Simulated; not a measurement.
Sg I, configuration [Rn] 5f14 6d4 7s2.

Calculated with a radial shooting solver on a logarithmic mesh with Libxc functionals: scalar-relativistic Kohn-Sham, HCTH/407, spin-unpolarised, spherical densities, finite nucleus; Fermi nuclear charge, rms radius 5.97 fm (estimated from 0.836 A^(1/3) + 0.57 fm).

Energy parts (eV):
part                       energy
total                 -1101331.39
kinetic                1394763.52
electron-nucleus      -2878779.03
Hartree                 399927.07
exchange-correlation    -17242.95

Orbitals (lengths in bohr, moments of r in powers of bohr; <r^-3> diverges for s and p1/2):
orbital  occ.  eigenvalue (eV)  <r^-3>      <r^2>
1s          2        -165653.0       -  0.0001703
2s          2        -32855.09       -   0.002493
2p          6        -25622.91   89200   0.002455
3s          2        -8665.965       -    0.01609
3p          6        -6717.978   22930    0.01853
3d         10        -5391.422    2182    0.01567
4s          2        -2392.150       -    0.07223
4p          6        -1759.556    6491    0.08864
4d         10        -1253.842   577.9    0.09550
4f         14        -762.4581   135.1    0.08790
5s          2        -580.8015       -     0.2856
5p          6        -373.7303    1769     0.3759
5d         10        -194.8514   135.3     0.4946
5f         14         -30.8812   19.98     0.8723
6s          2         -91.3486       -      1.297
6p          6         -40.8340   296.0      2.099
6d          4          -3.8296   9.095      6.675
7s          2          -6.8736       -      10.26

The highest occupied level is 6d at -3.830 eV. For comparison, the ionisation energy in NIST's Atomic Spectra Database is 7.8 eV (semi-empirical). In exact Kohn-Sham theory the highest level is minus the ionisation energy, but local and semilocal functionals leave it too shallow, through self-interaction and a potential that decays too fast; potentials with the right tail come closer. Summed over all electrons, <r^2> = 85.58 bohr^2, which gives a Langevin (diamagnetic) susceptibility term of -67.8 x 10^-6 cm^3/mol. The electron density at the nucleus is 2.34e+07 e/bohr^3 (large components only). The density falls to 0.001 e/bohr^3 at r = 4.80 bohr.

Beside tabulated values, note that spin-unpolarised runs miss the spin-polarisation part of the exchange energy of open shells, and scalar-relativistic runs lack spin-orbit coupling.

The run behind this took 0.19 s on one thread (processor not recorded).
